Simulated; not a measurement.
**An elementary step**

Start structure (CH₄Cl₂Ge, closed shell), relaxed at PBE0-D4/def2-TZVP:

```csv
atom,x (Å),y (Å),z (Å)
Ge1,0.9532,-1.8637,0.4665
Cl2,-1.0082,-2.4328,1.2445
Cl3,0.6587,-2.3054,-1.6535
H4,-0.8792,0.7709,0.5509
C5,-0.1191,1.3145,-0.0108
H6,0.0281,0.8471,-0.9849
H7,0.8200,1.3280,0.5447
H8,-0.4536,2.3414,-0.1575
```

The step: GeCl₂ + CH₄ → CH₃ClGe ([CH3][Ge][Cl]) + HCl; bonds formed: Ge1–C5, Cl2–H4; bonds broken: Ge1–Cl2, H4–C5. Basis: def2-TZVPP and def2-QZVPP; cores frozen in the correlated methods. Filled d shells of the heavier atoms are correlated. The def2 sets are not built for correlating such inner shells, so the correlated values are less sure here. Extrapolation: Hartree–Fock as exp(−7.88 √X), correlation as X^−2.97. Energies below are by CCSD(T) at an estimated basis limit (MP2 extrapolated from triple and quadruple zeta, plus CCSD(T) − MP2 in triple zeta).

What are the electronic barrier and the energy of the step, from the start structure to the end structure? (An estimate is asked for; the value comes from the calculation.)

By the calculation: Barrier 44.52 kcal/mol; step energy 30.52 kcal/mol (uphill); reverse barrier, their difference, 14.00 kcal/mol. Barrier and step energy count from the start structure, the reverse barrier from the end structure.

The saddle point: One imaginary mode of 813i cm⁻¹.
```
   pair  start (Å)  saddle (Å)  end (Å)
 Ge1–C5       3.39        2.14     1.99
 Cl2–H4       3.28        1.47     1.30
Ge1–Cl2       2.19        2.56     2.90
  H4–C5       1.09        1.54     3.48
```

Zero-point energy (harmonic, PBE0-D4): ZPE is 29.88 kcal/mol at the start and 27.28 kcal/mol at the saddle, so the barrier goes from 44.52 to 41.92 kcal/mol.

No T1 diagnostic of these runs exceeds 0.012.

Labels in which every atom is bracketed show which atoms are joined, not bond orders.

For scale, one of the runs: CCSD(T)/def2-TZVPP, 219 basis functions, launched by `dft run in.yaml --threads 4 --pin off --events-out ev --progress --plain --max-ram 9574MiB`. Hardware: 4 CPU threads of an Arm Neoverse V1, shared host. Wall time 100 s; peak host memory 3.2 GiB.
